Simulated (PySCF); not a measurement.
C2H (SMILES [C]#C), doublet (typed; the unrestricted solution is spin-contaminated), at a GFN2-xTB geometry. Base run: DF-HF/aug-cc-pVDZ (PySCF).

The PySCF input:
```python
from pyscf import gto, scf
import numpy

mol = gto.Mole()
mol.atom = '''
    C    -0.000000   -0.000000   -0.468661
    C     0.000000    0.000000    0.723271
    H    -0.000000   -0.000000   -1.527659
'''
mol.basis = 'aug-cc-pvdz'
mol.charge = 0
mol.spin = 1
mol.verbose = 4
mol.build()
print('smallest overlap eigenvalue', numpy.linalg.eigvalsh(mol.intor('int1e_ovlp'))[0])

mf = scf.UHF(mol)
mf = mf.density_fit(auxbasis='def2-universal-jkfit')
mf.kernel()
```

Variants of this job, named by their change (in the remove_linear_dep_ rows, the trigger `lindep` was set to the same value as `threshold`):

```tsv
change	ΔE vs base (mEh)	basis functions	orbitals kept	dipole (D)	SCF cycles	outcome
base	0.000	55	55	0.73	14	converged
remove_linear_dep_ threshold = 1e-4	0.000	55	55	0.73	14	converged
remove_linear_dep_ threshold = 1e-3	-	55	-	-	50	not converged
remove_linear_dep_ threshold = 1e-6	0.000	55	55	0.73	14	converged
cart = on	-0.413	59	59	0.73	14	converged
remove_linear_dep_ threshold = 1e-5	0.000	55	55	0.73	14	converged
remove_linear_dep_ threshold = 1e-2	-	55	-	-	50	not converged
uncontracted = on (with mol.basis = 'unc-aug-cc-pvdz')	-3.625	81	81	0.73	13	converged
remove_linear_dep_ threshold = 1e-8	0.000	55	55	0.73	14	converged
```

Open shells are given as the SCF converged; they aren't shown to be the lowest states, and a large step between rows can be another state.
